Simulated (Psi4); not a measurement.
C3H11BFN, singlet, at a GFN2-xTB geometry. Base run: MP2/def2-SV(P) run with Psi4.

Here is a job for Psi4.
```
memory 2 GB

molecule mol {
0 1
B    -0.933831    0.119313    0.986444
H    -0.421365    0.427934    2.017916
H    -1.639456   -0.841353    1.018316
F    -1.567935    1.200084    0.386791
C     1.077694   -1.374898    0.432585
N     0.311352   -0.241846   -0.072312
C     1.174513    0.930054   -0.199664
C    -0.260517   -0.565290   -1.377289
H     1.896991   -1.626009   -0.246934
H     0.421780   -2.235826    0.541701
H     1.482561   -1.130461    1.412208
H     0.571310    1.779780   -0.511468
H     1.968228    0.754398   -0.930981
H     1.616554    1.161265    0.766774
H     0.525561   -0.748905   -2.114874
H    -0.888370   -1.448940   -1.288835
H    -0.882828    0.264525   -1.704774
}

set {
  basis def2-sv(p)
  reference rhf
  freeze_core true
}

energy('mp2')
print_variables()
```

The job was repeated with other settings on one machine. Differences are taken from the largest basis of the def2 family in the series, which isn't the basis-set limit (def2-TZVPP: -1.129648 Eh). The cheapest run took around 8 core-seconds (rough).

| setting | basis functions | cost, times the cheapest (rough) | difference in MP2 correlation energy (mEh) |
|---|---|---|---|
| def2-SV(P) | 106 | 1 | 309.0 |
| def2-SVP | 139 | 1 | 227.7 |
| def2-TZVP | 252 | 2 | 30.1 |
| def2-TZVPP | 340 | 4 | reference |

Times come from a shared machine, hold the start-up and are rough. Total energies converge more slowly with the basis than energy differences do.
